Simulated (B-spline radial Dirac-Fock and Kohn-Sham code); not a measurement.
**Am⁺: scattering cross sections and density moments**

System: americium as Am⁺ in the configuration 1s2 2s2 2p6 3s2 3p6 3d10 4s2 4p6 4d10 4f14 5s2 5p6 5d10 5f7 6s2 6p6 7s1.

The run's input, task.json:

```json
{"items": [{
  "Z": 95,
  "q": 1,
  "cfg": [[1, 0, 2], [2, 0, 2], [2, 1, 6], [3, 0, 2], [3, 1, 6], [3, 2, 10], [4, 0, 2], [4, 1, 6], [4, 2, 10], [4, 3, 14], [5, 0, 2], [5, 1, 6], [5, 2, 10], [5, 3, 7], [6, 0, 2], [6, 1, 6], [7, 0, 1]],
  "A": 243,
  "rrms": 5.9048,
  "do": ["scatter"],
  "s": [0.0, 0.03, 0.04, 0.05, 0.06, 0.07, 0.09, 0.11, 0.14, 0.17, 0.22, 0.27, 0.33, 0.41, 0.51, 0.63, 0.78, 0.97, 1.2, 1.49, 1.85, 2.29, 2.84],
  "pz": [0, 0.1, 0.15, 0.22, 0.32, 0.47, 0.68, 1.0, 1.5, 2.2, 3.2, 4.7, 6.9, 10.0, 15.0, 22.0, 32.0, 47.0, 69.0, 100.0, 150.0],
  "hv_scatter": [1000, 2000, 5000, 8047.8, 10000, 100000, 200000, 1000000]
}]}
```

Command: `python xray_run.py task.json out`

Level of theory: Dirac-Fock orbitals of the configuration average with a finite nucleus; a radial B-spline solver.

* Sum of ⟨r⟩: 53.71 bohr
* Sum of ⟨r²⟩: 74.00 bohr²
* Sum of ⟨1/r⟩: 834.01 per bohr
* Langevin diamagnetic susceptibility: -58.6 × 10⁻⁶ cm³/mol
* Lamb shielding (α²/3)Σ⟨1/r⟩: 14800 ppm

Coherent scattering is the Thomson cross section weighted by f₀², without anomalous dispersion; incoherent scattering is Klein-Nishina weighted by S. The Lamb formula is the non-relativistic shielding expression. Electron correlation is left out.

```csv
hν (keV),coherent (b),incoherent (b),incoherent per electron (b)
1,5676,1.262,0.0134
2,5221,3.518,0.0374
5,3765,9.614,0.102
8.0478,2772,14.43,0.153
10,2331,17.00,0.181
100,108.5,38.21,0.406
200,32.68,34.91,0.371
1000,1.620,19.60,0.209
```

Incoherent scattering overtakes coherent scattering between 100 and 200 keV.

Values without a named source are computed, but for edge energies of neutral atoms, which are taken from tables.
